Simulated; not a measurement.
Results of a calculation; reference values are marked as such.
Level of theory: non-relativistic Kohn-Sham, r2SCAN, spin-unpolarised, spherical densities, point nucleus; meta-GGA in the generalised Kohn-Sham scheme (a radial shooting solver on a logarithmic mesh with Libxc functionals). Each species is in its NIST ground configuration. Rank U, At, Bi, Tl, Po, Ra, Ac, Rn, Th, Pb, Pa, Fr by mean radius of the outermost orbital (bohr), largest first.

Answer. Fr 6.47, Ra 5.34, Ac 4.96, Pa 4.82, U 4.77, Th 4.69, Tl 3.79, Pb 3.38, Bi 3.09, Po 2.86, At 2.68, Rn 2.52.

Cost: 24 timed runs behind this needed 0.11 to 0.21 s of wall time each (median 0.16 s), on one thread (processor not recorded).
